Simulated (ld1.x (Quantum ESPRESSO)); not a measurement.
**PBE PAW dataset for Ir, scalar-relativistic all-electron reference.**

iridium (Ir), PAW, made with ld1.x (Quantum ESPRESSO) 7.5 (PBE, scalar-relativistic). Core [Kr] 4d10, reference 4f14 5s2 5p6 5d7 6s1.5 6p0 (charge +0.5). Waves: 5s (bound): rcut 1.60, rcutus 1.90 bohr; 6s (bound): rcut 1.60, rcutus 1.90 bohr; 5p (bound): rcut 1.65, rcutus 2.15 bohr; 6p (bound, empty): rcut 1.65, rcutus 2.15 bohr; 5d (bound): rcut 1.85, rcutus 1.95 bohr; 5d channel at -0.56 Ry: rcut 1.85, rcutus 1.95 bohr; 4f (bound): rcut 0.85, rcutus 0.95 bohr; 4f channel at -1.2 Ry: rcut 0.85, rcutus 0.95 bohr. Local part: all-electron potential smoothed inside 1.80 bohr (lloc = -1). Core correction: Bessel-smoothed model core, default radius (core density twice the valence density). Augmentation charge: BESSEL, radius 0.60 bohr.

All-electron outer shells of the reference configuration (PBE, scalar-relativistic, ld1.x):

```tsv
shell	level (eV)	outermost node (bohr)	outermost maximum (bohr)
4p	-500.86	0.23	0.42
4d	-294.99	0.21	0.42
5s	-102.00	0.50	0.89
4f	-66.19	–	0.39
5p	-58.73	0.54	1.01
5d	-11.11	0.59	1.29
6s	-9.85	1.17	2.35
6p	-4.07	1.39	3.22
```

(1) Is the overlap operator S = 1 + Σ q|β⟩⟨β| positive definite (Bessel basis up to 400 Ry)?

Results:

(1) No: its lowest eigenvalue is -0.984, in the p channel, so the generalised eigenproblem breaks down once the basis is large enough.

Its largest configuration-test error is +12 meV (4f14 5s2 5p6 5d7 6s2 6p0). Test run stopped at test 4 of 7 (negative rho), 1 before it not solved. Not counted: 4f14 5s2 5p6 5d7 6s0 6p0 (solver errors, printed error -11750 eV).

The ghost test of this file was not conclusive. Its overlap operator is not positive definite in a basis up to 400 Ry (lowest eigenvalue p -0.98), so the file is unfit for use: the generalised eigenproblem breaks down once the basis is large enough, and its test numbers describe a broken file.

Timing: the calculation behind this needed 3.3 s of wall time on one thread (processor not recorded).
